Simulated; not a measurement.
Born–Oppenheimer molecular dynamics of BFH₆N₂O (11 atoms, charge 0, multiplicity 1). It starts at the highest image of a converged band. Of that band: The profile has 3 maxima (images 2, 4, 7) with wells between them (images 3, 6): this band takes more than one step, which may be the mechanism or a detour left from its start path. A vibrational analysis at the climbing image gives one clearly imaginary mode, 680i cm⁻¹: a first-order saddle point.

Computed with an electronic-structure code, RKS PBE/def2-SVP.

| Quantity | Value |
| --- | --- |
| ensemble | NVE (velocity Verlet) |
| time step | 0.5 fs |
| steps asked | 200 |
| starting velocities drawn for | 300 K |
| seed | 10761 |

Frames 0.5 fs apart, positions in Å, forces in eV/Å.

Velocities at 90 fs (Å/ps):

```
B -0.49 -11.32 -8.53
O -1.23 3.55 -3.90
H -0.46 6.94 7.39
N 3.80 -1.71 -0.89
H 9.20 -12.27 -12.96
H -19.93 -14.46 -4.31
N -2.27 -3.16 2.06
H -19.37 -1.38 0.25
H 41.21 -26.10 -18.69
F 0.18 8.27 8.85
H -10.71 24.08 -1.37
```

```xyz
11
Properties=species:S:1:pos:R:3:forces:R:3 time_fs=90 energy_less_start_eV=-0.216 T=487
B -0.024 -0.460 -0.224 0.74 0.73 0.22
O 0.123 -0.645 1.150 -0.60 -0.11 0.71
H -0.676 -0.968 1.609 0.14 0.24 -0.18
N 1.237 -0.373 -0.907 -0.12 0.04 -0.51
H 2.151 -0.038 -0.562 -0.75 -0.38 0.07
H 1.166 -0.359 -1.918 0.33 0.24 -0.37
N -1.289 -0.225 -0.870 1.09 -0.24 -0.30
H -2.141 -0.491 -0.402 -0.61 -0.10 -0.11
H -1.333 -0.091 -1.891 -0.27 -0.11 0.57
F -0.132 2.757 1.562 -0.24 2.84 -0.77
H -0.066 1.898 1.776 0.29 -3.14 0.66
11
Properties=species:S:1:pos:R:3:forces:R:3 time_fs=90.5 energy_less_start_eV=-0.178 T=454
B -0.024 -0.465 -0.228 0.76 0.76 0.44
O 0.123 -0.643 1.148 -0.63 -0.15 0.73
H -0.676 -0.964 1.612 0.19 0.26 -0.23
N 1.238 -0.374 -0.907 -0.30 -0.02 -0.71
H 2.155 -0.045 -0.569 -0.69 -0.35 0.10
H 1.156 -0.366 -1.920 0.40 0.24 -0.25
N -1.290 -0.227 -0.869 0.90 -0.28 -0.51
H -2.151 -0.492 -0.402 -0.31 -0.03 -0.29
H -1.313 -0.104 -1.899 -0.37 -0.14 0.84
F -0.132 2.761 1.566 -0.26 3.24 -0.85
H -0.071 1.906 1.776 0.30 -3.54 0.74
11
Properties=species:S:1:pos:R:3:forces:R:3 time_fs=91 energy_less_start_eV=-0.167 T=444
B -0.024 -0.471 -0.232 0.78 0.79 0.64
O 0.122 -0.641 1.146 -0.62 -0.16 0.73
H -0.676 -0.960 1.615 0.21 0.26 -0.26
N 1.240 -0.374 -0.908 -0.53 -0.11 -0.95
H 2.157 -0.052 -0.575 -0.57 -0.30 0.14
H 1.147 -0.373 -1.923 0.47 0.25 -0.12
N -1.291 -0.228 -0.868 0.71 -0.34 -0.65
H -2.162 -0.493 -0.403 0.00 0.04 -0.47
H -1.294 -0.117 -1.906 -0.48 -0.15 1.05
F -0.132 2.766 1.570 -0.22 2.95 -0.77
H -0.075 1.906 1.778 0.27 -3.25 0.65
11
Properties=species:S:1:pos:R:3:forces:R:3 time_fs=91.5 energy_less_start_eV=-0.175 T=450
B -0.024 -0.476 -0.236 0.78 0.82 0.83
O 0.121 -0.640 1.144 -0.57 -0.16 0.71
H -0.675 -0.955 1.617 0.18 0.25 -0.26
N 1.242 -0.375 -0.909 -0.81 -0.20 -1.20
H 2.157 -0.060 -0.581 -0.39 -0.23 0.20
H 1.140 -0.378 -1.927 0.53 0.25 0.02
N -1.292 -0.230 -0.867 0.53 -0.40 -0.72
H -2.173 -0.494 -0.404 0.29 0.11 -0.62
H -1.275 -0.131 -1.910 -0.58 -0.14 1.16
F -0.132 2.771 1.575 -0.15 2.07 -0.54
H -0.079 1.898 1.781 0.20 -2.37 0.43
11
Properties=species:S:1:pos:R:3:forces:R:3 time_fs=92 energy_less_start_eV=-0.182 T=455
B -0.023 -0.481 -0.240 0.77 0.85 1.00
O 0.120 -0.638 1.143 -0.48 -0.14 0.67
H -0.673 -0.949 1.619 0.12 0.22 -0.25
N 1.244 -0.376 -0.910 -1.11 -0.30 -1.43
H 2.157 -0.069 -0.586 -0.19 -0.15 0.27
H 1.134 -0.384 -1.930 0.58 0.26 0.14
N -1.292 -0.232 -0.867 0.40 -0.46 -0.74
H -2.184 -0.494 -0.408 0.53 0.15 -0.73
H -1.258 -0.145 -1.912 -0.68 -0.12 1.17
F -0.132 2.777 1.579 -0.08 0.89 -0.26
H -0.082 1.884 1.786 0.13 -1.20 0.14
11
Properties=species:S:1:pos:R:3:forces:R:3 time_fs=92.5 energy_less_start_eV=-0.171 T=446
B -0.023 -0.486 -0.243 0.76 0.89 1.16
O 0.119 -0.636 1.141 -0.36 -0.10 0.62
H -0.672 -0.943 1.620 0.03 0.18 -0.21
N 1.245 -0.377 -0.911 -1.41 -0.40 -1.63
H 2.156 -0.078 -0.591 0.03 -0.08 0.35
H 1.129 -0.388 -1.933 0.63 0.26 0.24
N -1.293 -0.234 -0.866 0.31 -0.52 -0.69
H -2.193 -0.494 -0.413 0.71 0.18 -0.80
H -1.243 -0.160 -1.910 -0.76 -0.09 1.10
F -0.132 2.782 1.583 -0.01 -0.30 0.02
H -0.085 1.868 1.790 0.07 -0.02 -0.15
11
Properties=species:S:1:pos:R:3:forces:R:3 time_fs=93 energy_less_start_eV=-0.142 T=421
B -0.022 -0.490 -0.247 0.73 0.92 1.30
O 0.118 -0.635 1.140 -0.22 -0.05 0.55
H -0.670 -0.937 1.621 -0.08 0.13 -0.16
N 1.246 -0.378 -0.912 -1.67 -0.48 -1.77
H 2.156 -0.087 -0.594 0.23 -0.02 0.41
H 1.126 -0.392 -1.936 0.67 0.27 0.29
N -1.294 -0.235 -0.866 0.29 -0.56 -0.60
H -2.201 -0.494 -0.420 0.82 0.18 -0.82
H -1.230 -0.174 -1.906 -0.82 -0.05 0.93
F -0.132 2.788 1.587 0.03 -1.31 0.25
H -0.088 1.851 1.795 0.03 0.98 -0.38
11
Properties=species:S:1:pos:R:3:forces:R:3 time_fs=93.5 energy_less_start_eV=-0.103 T=389
B -0.021 -0.495 -0.250 0.69 0.95 1.42
O 0.117 -0.633 1.139 -0.08 -0.01 0.47
H -0.669 -0.930 1.621 -0.20 0.08 -0.10
N 1.247 -0.379 -0.914 -1.86 -0.55 -1.85
H 2.156 -0.097 -0.597 0.38 0.02 0.47
H 1.124 -0.395 -1.938 0.69 0.27 0.30
N -1.294 -0.237 -0.865 0.33 -0.58 -0.47
H -2.206 -0.493 -0.429 0.85 0.16 -0.78
H -1.218 -0.189 -1.900 -0.86 -0.01 0.67
F -0.132 2.793 1.591 0.06 -2.08 0.41
H -0.090 1.837 1.798 0.00 1.74 -0.54
11
Properties=species:S:1:pos:R:3:forces:R:3 time_fs=94 energy_less_start_eV=-0.067 T=359
B -0.020 -0.499 -0.253 0.64 0.98 1.53
O 0.116 -0.631 1.137 0.07 0.03 0.40
H -0.668 -0.923 1.621 -0.32 0.03 -0.04
N 1.248 -0.381 -0.916 -1.96 -0.58 -1.84
H 2.157 -0.106 -0.599 0.46 0.04 0.49
H 1.124 -0.398 -1.939 0.69 0.27 0.26
N -1.295 -0.240 -0.865 0.43 -0.59 -0.31
H -2.210 -0.492 -0.439 0.80 0.12 -0.70
H -1.209 -0.204 -1.892 -0.88 0.03 0.35
F -0.132 2.798 1.595 0.07 -2.59 0.51
H -0.093 1.827 1.801 -0.01 2.25 -0.65
11
Properties=species:S:1:pos:R:3:forces:R:3 time_fs=94.5 energy_less_start_eV=-0.046 T=340
B -0.019 -0.503 -0.255 0.58 1.00 1.62
O 0.115 -0.630 1.136 0.20 0.06 0.34
H -0.667 -0.916 1.621 -0.41 -0.01 0.01
N 1.248 -0.382 -0.919 -1.96 -0.58 -1.76
H 2.159 -0.115 -0.600 0.46 0.03 0.49
H 1.125 -0.400 -1.939 0.69 0.27 0.18
N -1.295 -0.242 -0.865 0.58 -0.57 -0.14
H -2.211 -0.491 -0.452 0.66 0.06 -0.58
H -1.202 -0.219 -1.883 -0.87 0.06 -0.02
F -0.132 2.803 1.599 0.07 -2.87 0.55
H -0.096 1.822 1.801 -0.01 2.52 -0.69
11
Properties=species:S:1:pos:R:3:forces:R:3 time_fs=95 energy_less_start_eV=-0.042 T=338
B -0.018 -0.507 -0.257 0.51 1.03 1.70
O 0.114 -0.628 1.135 0.29 0.08 0.30
H -0.668 -0.909 1.621 -0.46 -0.03 0.03
N 1.248 -0.383 -0.922 -1.84 -0.55 -1.60
H 2.162 -0.124 -0.599 0.37 0.00 0.47
H 1.129 -0.401 -1.939 0.67 0.26 0.05
N -1.295 -0.244 -0.865 0.79 -0.52 0.02
H -2.211 -0.489 -0.466 0.46 -0.01 -0.41
H -1.197 -0.234 -1.875 -0.85 0.09 -0.41
F -0.132 2.807 1.603 0.07 -2.92 0.55
H -0.098 1.824 1.800 0.00 2.58 -0.69
11
Properties=species:S:1:pos:R:3:forces:R:3 time_fs=95.5 energy_less_start_eV=-0.057 T=350
B -0.016 -0.511 -0.259 0.43 1.05 1.75
O 0.113 -0.626 1.134 0.34 0.07 0.29
H -0.670 -0.902 1.621 -0.48 -0.03 0.03
N 1.247 -0.385 -0.925 -1.64 -0.50 -1.39
H 2.165 -0.133 -0.597 0.21 -0.05 0.41
H 1.133 -0.402 -1.939 0.64 0.25 -0.09
N -1.295 -0.247 -0.865 1.04 -0.46 0.13
H -2.210 -0.488 -0.481 0.19 -0.10 -0.22
H -1.194 -0.248 -1.867 -0.80 0.11 -0.76
F -0.132 2.811 1.608 0.06 -2.77 0.50
H -0.101 1.831 1.798 0.01 2.43 -0.64
```

Of the whole run (100 fs, mean temperature of the second half 561 K): The conserved energy stayed within 0.21 meV per atom of its start (net change 0.012 meV per atom), so the integration is sound. The kinetic energy rose, since the run started high on the potential surface and went downhill. It ends in pieces (BH5N2O + FH), so much of that is their flight and rotation, not heat. A run of 0.1 ps of so small a system gives no equilibrium averages. The orbitals stay closed-shell, which can raise the energy where a bond breaks towards radicals; this wasn't checked here.

Time of the run: 2.7 min on 2 threads of Intel(R) Xeon(R) 6975P-C (Granite Rapids) (shared host), peak memory 0.15 GiB.
